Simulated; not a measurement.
All-electron atom: Ta V in [Xe] 4f14 5d1. All-electron calculation, scalar-relativistic Kohn-Sham, BLYP, spin-polarised, spherical densities, finite nucleus; open shells are filled with parallel spins first (spin-orbit coupling, left out, can overturn this in heavy ions); Fermi nuclear charge, rms radius 5.3507 fm. Program: a radial shooting solver on a logarithmic mesh with Libxc functionals.

Radial electron density D(r) = 4 pi r^2 rho(r):

```
   r/bohr * D(r) (the largest magnitude, 131, reaches the edge; | marks zero)
 0.002888 |             *
 0.003852 |                   *
 0.005138 |                         *
 0.006853 |                                *
  0.00914 |                                      *
  0.01219 |                                         *
  0.01626 |                                       *
  0.02151 |                                     *
  0.02869 |                                     *
  0.03827 |                                             *
  0.05104 |                                                      *
  0.06808 |                                                     *
   0.0908 |                                            *
   0.1211 |                                            *
   0.1615 |                                                  *
   0.2137 |                                       *
    0.285 |                         *
   0.3802 |                             *
   0.5071 |                           *
   0.6763 |               *
    0.902 |       *
    1.203 |    *
    1.605 | *
    2.123 |*
    2.832 *
    3.777 *
    5.037 *
```

D(r) has 4 maxima, at r = 0.0127, 0.0575, 0.160, 0.429 bohr, and minima at 0.0243, 0.104, 0.301 bohr, inside which lie 1.90, 11.09, 29.82 electrons.

Run time: the calculation behind this needed 0.27 s (wall time) on one thread (processor not recorded).
